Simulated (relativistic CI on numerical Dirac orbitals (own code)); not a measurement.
## Calculated levels, Mt LIV

Calculated at this level of theory: Dirac-Coulomb-Breit CI, KLI orbitals optimised for each configuration, QED by a radiative potential, unscaled Slater integrals (own radial code, finite nucleus).

Configuration list (outside the closed core [Ar] 3d10): 4s²4p⁶4d¹⁰4f¹⁰, 4s²4p⁶4d⁹4f¹¹, 4s²4p⁶4d⁸4f¹², 4s²4p⁶4d¹⁰4f⁹5s, 4s²4p⁵4d¹⁰4f¹¹, 4s²4p⁶4d¹⁰4f⁸5s², 4s²4p⁶4d¹⁰4f⁹5p, 4s²4p⁶4d¹⁰4f⁸5s5p, 4s²4p⁶4d⁹4f¹⁰5s, 4s²4p⁴4d¹⁰4f¹², 4s4p⁶4d¹⁰4f¹¹, 4s²4p⁵4d⁹4f¹², 4p⁶4d¹⁰4f¹², 4s4p⁶4d⁹4f¹², 4p⁶4d¹⁰4f¹¹5s, 4p⁶4d¹⁰4f¹¹5p, 4p⁶4d¹⁰4f¹⁰5s². Levels of other configurations are missing.

The lowest level is 4s²4p⁶4d¹⁰4f¹⁰ ⁵I8, with 49 % of that term; Hund's rules for 4s²4p⁶4d¹⁰4f¹⁰ give ⁵I with J = 8, in agreement.

| No. | Configuration | Term | J | E (eV) | % | Next component (%) | Lifetime (s) |
| --- | --- | --- | --- | --- | --- | --- | --- |
| 1 | 4s²4p⁶4d¹⁰4f¹⁰ | ⁵I | 8 | 0.0000 | 49 | 39 ³K |  |
| 2 | 4s²4p⁶4d¹⁰4f¹⁰ | ³G | 5 | 7.8577 | 47 | 17 ⁵F |  |
| 3 | 4s²4p⁶4d¹⁰4f¹⁰ | ³D | 2 | 8.9558 | 29 | 23 ³P |  |
| 4 | 4s²4p⁶4d¹⁰4f¹⁰ | ³H | 6 | 13.6279 | 48 | 25 ⁵G | 2.99e-02 |
| 5 | 4s²4p⁶4d¹⁰4f¹⁰ | ³F | 4 | 15.5131 | 50 | 15 ⁵F | 1.61e+00 |
| 6 | 4s²4p⁶4d¹⁰4f¹⁰ | ³F | 4 | 16.4241 | 38 | 25 ¹G | 6.42e-02 |
| 7 | 4s²4p⁶4d¹⁰4f¹⁰ | ¹D | 2 | 23.0098 | 28 | 23 ³P | 6.13e-03 |
| 8 | 4s²4p⁶4d¹⁰4f¹⁰ | ⁵I | 7 | 31.9534 | 72 | 24 ³K | 1.72e-06 |
| 9 | 4s²4p⁶4d¹⁰4f¹⁰ | ³P | 0 | 35.1785 | 55 | 26 ¹S | 1.93e-01 |
| 10 | 4s²4p⁶4d¹⁰4f¹⁰ | ⁵I | 8 | 36.1186 | 39 | 24 ¹L | 2.77e-06 |
| 11 | 4s²4p⁶4d¹⁰4f¹⁰ | ⁵F | 5 | 39.4330 | 37 | 25 ³H | 2.67e-06 |
| 12 | 4s²4p⁶4d¹⁰4f¹⁰ | ³G | 4 | 39.7052 | 39 | 26 ⁵F | 2.00e-06 |
| 13 | 4s²4p⁶4d¹⁰4f¹⁰ | ⁵G | 6 | 40.4952 | 39 | 33 ³H | 5.55e-06 |
| 14 | 4s²4p⁶4d¹⁰4f¹⁰ | ⁵F | 3 | 41.2339 | 39 | 32 ³D | 3.37e-06 |
| 15 | 4s²4p⁶4d¹⁰4f¹⁰ | ³D | 1 | 41.2614 | 53 | 24 ⁵F | 2.51e-06 |
| 16 | 4s²4p⁶4d¹⁰4f¹⁰ | ³L | 9 | 41.2750 | 79 | 21 ³M | 2.09e-05 |
| 17 | 4s²4p⁶4d¹⁰4f¹⁰ | ⁵S | 2 | 41.5520 | 36 | 29 ³F | 2.99e-06 |
| 18 | 4s²4p⁶4d¹⁰4f¹⁰ | ⁵G | 5 | 44.1771 | 48 | 22 ⁵F | 2.66e-06 |
| 19 | 4s²4p⁶4d¹⁰4f¹⁰ | ³I | 7 | 44.3442 | 51 | 18 ³K | 1.62e-05 |
| 20 | 4s²4p⁶4d¹⁰4f¹⁰ | ³M | 10 | 45.2440 | 81 | 19 ¹N | 7.14e-03 |
| 21 | 4s²4p⁶4d¹⁰4f¹⁰ | ⁵D | 4 | 45.9033 | 30 | 22 ¹G | 4.33e-06 |
| 22 | 4s²4p⁶4d¹⁰4f¹⁰ | ³F | 3 | 45.9511 | 45 | 27 ⁵G | 2.37e-06 |
| 23 | 4s²4p⁶4d¹⁰4f¹⁰ | ¹I | 6 | 48.0539 | 33 | 30 ³H | 1.63e-05 |
| 24 | 4s²4p⁶4d¹⁰4f¹⁰ | ³G | 5 | 48.7820 | 31 | 25 ³H | 6.78e-06 |
| 25 | 4s²4p⁶4d¹⁰4f¹⁰ | ⁵D | 3 | 50.0371 | 41 | 35 ³F | 2.89e-06 |
| 26 | 4s²4p⁶4d¹⁰4f¹⁰ | ³H | 4 | 50.2732 | 35 | 30 ¹G | 6.93e-06 |
| 27 | 4s²4p⁶4d¹⁰4f¹⁰ | ³H | 6 | 50.3419 | 27 | 24 ³I | 5.10e-06 |
| 28 | 4s²4p⁶4d¹⁰4f¹⁰ | ¹D | 2 | 50.4753 | 34 | 19 ³F | 1.96e-05 |
| 29 | 4s²4p⁶4d¹⁰4f¹⁰ | ³K | 8 | 52.0170 | 40 | 40 ¹L | 2.26e-04 |
| 30 | 4s²4p⁶4d¹⁰4f¹⁰ | ¹K | 7 | 54.5685 | 34 | 32 ³K | 2.28e-05 |
| 31 | 4s²4p⁶4d¹⁰4f¹⁰ | ⁵D | 1 | 55.8402 | 45 | 41 ³P | 2.59e-06 |
| 32 | 4s²4p⁶4d¹⁰4f¹⁰ | ³F | 2 | 55.9721 | 55 | 16 ³P | 4.91e-06 |
| 33 | 4s²4p⁶4d¹⁰4f¹⁰ | ¹G | 4 | 56.2034 | 32 | 28 ³H | 4.90e-06 |
| 34 | 4s²4p⁶4d¹⁰4f¹⁰ | ³G | 3 | 56.8038 | 38 | 28 ³F | 1.96e-05 |
| 35 | 4s²4p⁶4d¹⁰4f¹⁰ | ³H | 5 | 58.4029 | 44 | 28 ³G | 5.63e-06 |
| 36 | 4s²4p⁶4d¹⁰4f¹⁰ | ³G | 4 | 66.9212 | 48 | 18 ³F | 1.21e-05 |
| 37 | 4s²4p⁶4d¹⁰4f¹⁰ | ⁵I | 6 | 67.1785 | 64 | 23 ³H | 9.42e-07 |
| 38 | 4s²4p⁶4d¹⁰4f¹⁰ | ³I | 6 | 68.0071 | 40 | 37 ¹I | 4.55e-05 |
| 39 | 4s²4p⁶4d¹⁰4f¹⁰ | ³F | 3 | 68.9991 | 51 | 22 ³G | 4.95e-06 |
| 40 | 4s²4p⁶4d¹⁰4f¹⁰ | ³P | 0 | 69.2146 | 94 | 6 ¹S | 1.81e-05 |
| 41 | 4s²4p⁶4d¹⁰4f¹⁰ | ³D | 2 | 71.0794 | 42 | 23 ³F | 8.42e-06 |
| 42 | 4s²4p⁶4d¹⁰4f¹⁰ | ⁵I | 5 | 71.5639 | 33 | 20 ⁵G | 1.49e-06 |
| 43 | 4s²4p⁶4d¹⁰4f¹⁰ | ³P | 1 | 71.8420 | 52 | 28 ³D | 4.47e-06 |
| 44 | 4s²4p⁶4d¹⁰4f¹⁰ | ³I | 7 | 72.8369 | 28 | 27 ³K | 1.50e-06 |
| 45 | 4s²4p⁶4d¹⁰4f¹⁰ | ³H | 5 | 72.9934 | 47 | 36 ¹H | 6.19e-06 |

Energies count from the lowest computed level; lifetimes are radiative, by E1, M1, E2, M2 decay to levels of this space only; some are left blank where a channel outside the calculation adds to the decay or the decay crosses a small, uncertain gap.

The mean weight of the leading LS term, summed over parents, in these 45 levels is 45 %, and that of the leading jj configuration (from the same eigenvectors) 94 %, so jj coupling describes them better and the LS labels are nominal.

At this charge energies of transitions that change n are usually good to better than 1 %, and those within a shell (Δn = 0) to a few per cent.

LS names give the leading component of a level, which can be under half, so a name can repeat, a term be missing and a line seem to break the LS rules.

Timing: the run behind this took 18 s of wall time on one thread (processor not recorded).
